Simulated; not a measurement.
Someone proposes this structure and relaxes it. Ga(Me)3 (intended: SMILES [CH3][Ga]([CH3])[CH3]), torsions set: C2-Ga1-C6-H7 = 120 deg, C2-Ga1-C10-H11 = 60 deg.

```xyz
13

Ga    -0.0095     0.0038     0.0072
C     -1.4307    -1.4579    -0.1793
H     -1.1406    -2.1899    -0.9387
H     -2.3957    -1.0394    -0.4803
H     -1.5718    -2.0010     0.7594
C     -0.1571     1.7340    -1.0768
H     -0.2194     2.6052    -0.4185
H     -1.0589     1.7342    -1.6962
H      0.7058     1.8736    -1.7341
C      1.5891    -0.2751     1.2545
H      2.1786    -1.1478     0.9595
H      1.2602    -0.4367     2.2854
H      2.2500     0.5968     1.2579
```
Charge 0, spin multiplicity 1.

Level of theory: PBE0/def2-TZVP, restricted as run.

After 35 energy evaluations the energy has fallen by 2.49 kcal/mol and the intended bonds are there. The end point (C3h): minimum. The set torsions now read 120, 58°.

Final geometry:
```xyz
13

Ga     0.0003    -0.0003    -0.0007
C     -1.3698    -1.4163    -0.1667
H     -1.3900    -1.8019    -1.1909
H     -2.3649    -1.0070     0.0322
H     -1.1996    -2.2540     0.5115
C     -0.1323     1.6381    -1.0999
H     -0.2055     2.5191    -0.4548
H     -0.9930     1.6316    -1.7705
H      0.7731     1.7658    -1.7008
C      1.5025    -0.2220     1.2661
H      2.0598    -1.1353     1.0367
H      1.1215    -0.3367     2.2856
H      2.1980     0.6186     1.2522
```

Bonds are judged by distance (1.2 times the sum of covalent radii, 1.32 for bridging hydrogen, 1.5 where pieces are held stiffly; atoms across a flat four-ring of two O, N, S or halogen bridges, and doubly bridged s-block atoms, are not joined).
